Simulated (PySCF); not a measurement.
# NMR parameters of (H2In-mu-OEt)2

(H2In-mu-OEt)2, C4H14In2O2.

Geometry (Å), atoms numbered from 1 in this order:
```xyz
22

In   -1.297   -1.028   -0.508
H    -1.134   -2.577   -1.231
H    -2.647   -0.024   -0.118
O     0.227    0.266   -1.356
C    -0.066    1.339   -2.215
C     1.185    1.858   -2.893
In    1.664    0.403    0.265
H     3.007   -0.596   -0.116
H     1.491    1.963    0.983
O     0.129   -0.875    1.124
C    -0.284   -0.768    2.465
C    -1.179   -1.924    2.858
H    -0.783    1.003   -2.988
H    -0.562    2.163   -1.664
H     1.908    2.239   -2.152
H     0.949    2.688   -3.577
H     1.674    1.058   -3.469
H     0.607   -0.761    3.120
H    -0.811    0.192    2.641
H    -1.472   -1.856    3.916
H    -2.107   -1.927    2.260
H    -0.663   -2.883    2.698
```

GIAO calculations in PySCF on the PBE0-D3(BJ)/def2-SVP structure: isolated species, scalar relativity only through the core potential, equivalent atoms averaged; basis pcSseg-1 (def2-TZVP on In).

(1) Give the isotropic shieldings (ppm) with PBE0, wB97X-D.

(2) And the chemical shifts, against references computed in the same way?

(3) Which part of the shielding of O4/O10 depends on the functional?

## Answers

(1) 
```csv
atoms,environment,PBE0,wB97X-D
O4/O10,"oxygen bonded to C, 2 In",284.5,292.5
C5/C11,"carbon bonded to C, O, 2 H",120.2,121.1
C6/C12,"carbon bonded to C, 3 H",160.5,160.5
H2/H3/H8/H9,hydrogen on a In bonded to 2 O,25.95,26.15
H13/H14/H18/H19,"hydrogen on a carbon bonded to C, O",27.50,27.67
H15/H16/H17/H20/H21/H22,hydrogen on a carbon bonded to C,30.07,30.18
HOMO–LUMO gap (eV),–,7.01,10.44
```

(2) 
```
                  atoms  nucleus, reference  PBE0  wB97X-D
                 O4/O10            ¹⁷O, H2O  50.1     40.7
                 C5/C11            ¹³C, TMS  64.2     63.5
                 C6/C12            ¹³C, TMS  23.9     24.1
            H2/H3/H8/H9             ¹H, TMS  5.32     5.23
        H13/H14/H18/H19             ¹H, TMS  3.77     3.71
H15/H16/H17/H20/H21/H22             ¹H, TMS  1.20     1.20
```

(3) Diamagnetic: PBE0 406, wB97X-D 406 ppm; paramagnetic: PBE0 -122, wB97X-D -113 ppm. The diamagnetic part, set mainly by inner electrons, hardly moves; the paramagnetic part goes with low-lying magnetically allowed excitations and carries the spread.

In is described by an effective core potential, so it has no shielding of its own here; spin–orbit effects on the atoms bonded to it, which can be large, are absent, and the values of these neighbours are rough. Experimental scales use liquid or dissolved standards, which lie at an offset from isolated H2O (liquid H2O: subtract about 36 ppm).

Wall-clock times with 22 atoms in the input: wB97X-D/pcSseg-1 In:def2-TZVP NMR shielding, 3.5 min; PBE0/pcSseg-1 In:def2-TZVP NMR shielding, 3.6 min. They ran on one thread of AMD EPYC. Each time covers all that its run computed. The hosts were shared with other jobs.
